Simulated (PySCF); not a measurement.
**Unknown compound**

Molecular formula: C6H9FO2. Simulated spectra:

¹H NMR (500 MHz, computed): δ 3.83 (m, 1H), 3.34 (s, 3H), 3.27 (m, 1H), 2.44 (m, 1H), 2.04 (m, 1H), 2.03 (m, 1H), 1.91 (m, 1H).

¹³C{¹H} NMR (computed): δ 103.1 (C), 84.1 (CH), 59.9 (CH), 59.0 (CH3), 39.7 (CH2), 35.3 (CH2).

[PySCF: shieldings: GIAO PBE0/pcSseg-1; GFN2-xTB structure; in vacuum; relativity neglected; one computed conformer; one averaged value for each set of equivalent atoms]

Shifts are taken against calculated references (same method and geometry level): TMS for ¹H, ¹³C.

Problem. Which candidate is it?
A. O=CC1(F)CCOCC1
B. CO[C@@H]1C[C@]1(C)C(=O)F
C. COC1=C[C@@H](F)COC1
D. CO[C@@H]1C[C@@H]2O[C@]2(F)C1
E. COC(C(=O)F)=C(C)C

Solution. D. 

The formula gives 2 degrees of unsaturation (2 rings in the answer). 6 carbon signals for 6 carbons: no two carbons are equivalent. Carbon types of the structure: 1 × C, 2 × CH, 2 × CH2, 1 × CH3, which accounts for all hydrogens. δC 103.1, 59.9: epoxide ring carbon. δC 84.1: sp3 CH bonded to O; deshielded by the electronegative neighbour. δC 59.0: methyl carbon bonded to O; deshielded by the electronegative neighbour. δC 39.7, 35.3: sp3 CH2 in a ring; aliphatic region, no heteroatom directly attached. δH 3.27: hydrogen on an epoxide ring carbon; its carbon carries O, an electronegative neighbour.

The others: COC1=C[C@@H](F)COC1 has carbons computed at 166.5, 99.1, 87.5, 71.7, 69.5, 55.8; COC(C(=O)F)=C(C)C would give 3 signals for carbon-bound and other non-exchanging H, not 7; O=CC1(F)CCOCC1 would give 4 carbon signals, not 6; CO[C@@H]1C[C@]1(C)C(=O)F would give 5 signals for carbon-bound and other non-exchanging H, not 7.

Splittings by ¹⁹F in the carbon and heteronuclear signals aren't shown, as no couplings were computed. Shifts are as computed. Against solution values, carbons near 30 ppm lie about +3 ppm off and those near 130 ppm about +5 ppm. Of 1211 compounds with measured shifts, 218 miss one by over three times the rms of a fit or turn the order of signals round; such compounds aren't used in these exercises. No couplings were computed; multiplicities are counted from neighbouring protons, with m where these are inequivalent, close in shift, in a saturated or five-membered ring or joined by F or P, and br s for small geminal =CH2 splittings.

Timing: 5 timed runs behind this (PBE0/pcSseg-1 NMR shielding; inputs of 18 atoms) took 25 s to 2.1 min of wall time each (median 47 s), on one thread of Intel Xeon 6975P-C (where recorded). Some hosts were shared with other jobs.
